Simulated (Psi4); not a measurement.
CH₃Se, charge -1, singlet, geometry from GFN2-xTB (a state made from the parent by changing its charge) (a gas-phase anion, which may not be bound at this level), with bond 5-1 at 1.6 times its length. Base run: B3LYP/cc-pVDZ (Psi4).

Psi4 was given this input:
```
memory 2 GB

molecule mol {
-1 1
C    -1.512296    0.017959   -0.021218
Se    0.431305   -0.005122    0.006051
H    -1.859641   -0.610340   -0.838325
H    -1.849433    1.041660   -0.167659
H    -2.103027   -0.594666    1.496803
}

set {
  basis cc-pvdz
  reference rks
}

energy('b3lyp')
print_variables()
```

The base run was repeated with changes; each row names its change, and settings that it needs were set with it.

```
change                                        ΔE vs base (mEh)  SCF cycles  grid points  basis functions
--------------------------------------------  ----------------  ----------  -----------  ---------------
base                                                     0.000          10       107670               56
scf_type = disk_df                                       0.000          10       107670               56
puream = true                                            0.000          10       107670               56
e_convergence = 1e-4                                     0.000          10       107670               56
puream = false                                          -2.429          10       107670               59
guess = sapgau                                           0.000          10       107670               56
cholesky_tolerance = 1e-3 (with scf_type cd)            -124.4          10       107670               56
e_convergence = 1e-10                                    0.000          11       107670               56
basis_guess = sto-3g                                     0.000           9       107670               56
level_shift = 1.0                                        0.000           9       107670               56
diis_max_vecs = 15                                       0.000          10       107670               56
guess = modhuckel                                        0.000          10       107670               56
cholesky_tolerance = 1e-6 (with scf_type cd)            -124.8          10       107670               56
```

A gas-phase anion may not be bound at this level; its values then depend on the basis.
